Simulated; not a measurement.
A barrier at the coupled-cluster level

Start structure (C$_{2}$H$_{8}$AlN, singlet), relaxed at PBE0-D4/def2-TZVP:

Al1  (-0.010, -0.169, 0.064)
C2  (0.523, 1.258, 1.287)
N3  (-0.107, -1.826, 0.692)
H4  (0.095, -2.096, 1.641)
C5  (-0.443, 0.138, -1.816)
H6  (-0.256, 2.023, 1.367)
H7  (1.422, 1.771, 0.929)
H8  (0.732, 0.894, 2.296)
H9  (-0.370, -2.634, 0.153)
H10  (-1.259, 0.859, -1.923)
H11  (-0.740, -0.777, -2.336)
H12  (0.413, 0.559, -2.355)
(Å)

The step: C₂H₈AlN ([CH3][Al]([CH3])[NH2]) → CH₄AlN ([CH3][Al][NH]) + CH₄; bonds formed: C2–H4; bonds broken: Al1–C2, N3–H4. Program: an electronic-structure code. Basis: def2-TZVPP and def2-QZVPP. Cores are frozen in the correlated methods. Extrapolation: Hartree–Fock as exp(−7.88 √X), correlation as X^−2.97. Energies below are by CCSD(T) at an estimated basis limit (MP2 extrapolated from triple and quadruple zeta, plus CCSD(T) − MP2 in triple zeta).

What are the electronic barrier and the energy of the step, from the start structure to the end structure? (An estimate is asked for; the value comes from the calculation.)

Computed: Barrier 3.186 eV; step energy 2.547 eV (uphill); reverse barrier, their difference, 0.639 eV. Barrier and step energy count from the start structure, the reverse barrier from the end structure.

The saddle point: One imaginary mode of 1110i cm⁻¹.
```json
{"pair": "C2–H4", "start (Å)": "3.40", "saddle (Å)": "1.29", "end (Å)": "1.09"}
{"pair": "Al1–C2", "start (Å)": "1.95", "saddle (Å)": "2.19", "end (Å)": "3.44"}
{"pair": "N3–H4", "start (Å)": "1.01", "saddle (Å)": "1.52", "end (Å)": "2.82"}
```

Zero-point energy (harmonic, PBE0-D4): ZPE is 2.630 eV at the start and 2.501 eV at the saddle, so the barrier goes from 3.186 to 3.057 eV.

The T1 diagnostic stays at or below 0.020.

Labels in which every atom is bracketed show which atoms are joined, not bond orders.

For scale, one of the runs: CCSD(T)/def2-TZVPP, 247 basis functions, launched by `dft run in.yaml --threads 4 --pin off --events-out ev --progress --plain --max-ram 9574MiB`. Hardware: 4 CPU threads of an Intel Xeon Platinum 8488C, shared host. Wall time 50 s; peak host memory 5 GiB.
